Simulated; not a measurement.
Numerical settings for neutral americium, [Rn] 5f7 7s2. Method: scalar-relativistic Kohn-Sham, PBE, spin-polarised, spherical densities, point nucleus; open shells are filled with parallel spins first (spin-orbit coupling, left out, can overturn this in heavy ions); computed with a radial shooting solver on a logarithmic mesh with Libxc functionals. The defaults (mesh step 0.008 in ln r, mesh end at 40 bohr or more with all orbitals vanishing there, Anderson mixing 0.5 over 9 steps, residual threshold near 1e-9 with the energy settled to 1e-9 hartree or 1e-11 of itself, here a cap of 70 iterations) give E = -30390.660 hartree and 7s at -3.584 eV in 15 iterations. Run on one thread of a shared host, so times are rough (Intel(R) Xeon(R) Platinum 8488C): 0.54 s of CPU time, 0.54 s wall, 15 iterations on 2728 mesh points. Changes against that run (0 stands for a change within the tolerance of the run):

setting	iterations	converged	E (mhartree)	e(7s) (meV)	CPU (s)
mesh step in ln r 0.02	15	yes	+0.00218	0	0.18
mesh step in ln r 0.012	15	yes	0	0	0.29
mesh step in ln r 0.2	4	no	diverged	-	0.01
residual threshold 0.01	10	yes	0	+0.224	0.31
residual threshold 1e-16	70	no	0	0	0.86
mixing 2.5	26	yes	0	0	0.79
linear mixing, mixing 1	70	no	+1.79e+06	+3.59e+03	5.8
linear mixing, mixing 0.5	30	yes	0	0	0.7
mixing history 20	23	yes	0	0	0.55
iteration cap 2	2	no	-1.05e+03	-2.96e+03	0.1

No run marked as converged misses the energy by more than 1 mhartree. A mesh that ends early acts as a hard wall.
